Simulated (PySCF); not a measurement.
Species: `Cc1cpc([SiH3])c(F)n1`. The columns A, B, C and D hold Mulliken, IAO, Hirshfeld and ESP-fitted charges (e) of one PBE0/pcSseg-1 density (PySCF), in a shuffled order. Coordinates in Å (GFN2-xTB); the density's dipole moment is (-1.67, -1.54, -0.15) D.

```
atom       x       y       z       A       B       C       D
  C1  -2.854   0.919  -0.025  -0.416  -0.170  -0.118  -0.437
  C2  -1.484   0.314  -0.012  +0.500  +0.014  +0.088  +0.179
  C3  -1.322  -1.060  -0.083  -0.258  -0.407  -0.125  -0.434
  P4   0.209  -1.873  -0.093  -0.040  +0.580  +0.145  +0.456
  C5   1.290  -0.511   0.013  -0.234  -0.849  -0.178  -0.570
 Si6   3.173  -0.712   0.018  +0.442  +0.615  +0.295  +0.621
  C7   0.761   0.762   0.085  +0.609  +0.611  +0.145  +0.425
  F8   1.660   1.773   0.179  -0.238  -0.269  -0.074  -0.270
  N9  -0.479   1.175   0.075  -0.595  -0.431  -0.165  -0.294
 H10  -2.769   2.000  -0.059  +0.145  +0.139  +0.050  +0.170
 H11  -3.400   0.632   0.872  +0.116  +0.141  +0.053  +0.161
 H12  -3.415   0.568  -0.889  +0.110  +0.136  +0.052  +0.158
 H13  -2.209  -1.678  -0.142  +0.156  +0.124  +0.048  +0.167
 H14   3.692  -0.173   1.274  -0.097  -0.069  -0.071  -0.109
 H15   3.433  -2.147  -0.096  -0.101  -0.096  -0.075  -0.116
 H16   3.707   0.021  -1.130  -0.097  -0.069  -0.071  -0.108
```

Which column most likely holds the ESP-fitted charges?

A. Σ q r misses the density's dipole by 0.06 D (A), 0.63 D (C), 2.71 D (B), 2.72 D (D). Charges fitted to the outside potential are the only set here that is tied to the molecule's multipoles.

And the Hirshfeld charges?

C. The mean sizes are 0.110 e (C), 0.259 e (A), 0.292 e (D), 0.295 e (B), and Hirshfeld charges are commonly the smallest of these schemes.

As computed, A = ESP-fitted, B = Mulliken, C = Hirshfeld, D = IAO. Hydrogens on carbon: ESP-fitted +0.11 to +0.16, Mulliken +0.12 to +0.14, Hirshfeld +0.05 to +0.05, IAO +0.16 to +0.17 e.

The ESP scheme fits charges at the nuclei, held to the total charge, to the electrostatic potential on points at 1.4 to 2.0 times the van der Waals radii. The Mulliken scheme gives each basis function's population to the atom it is centred on and halves the overlap population of two atoms between them.

Isolated species at its GFN2-xTB geometry, gas phase.

The PBE0/pcSseg-1 NMR shielding run behind this (16 atoms in its input) took 1.8 min of wall time on one thread (processor not recorded).
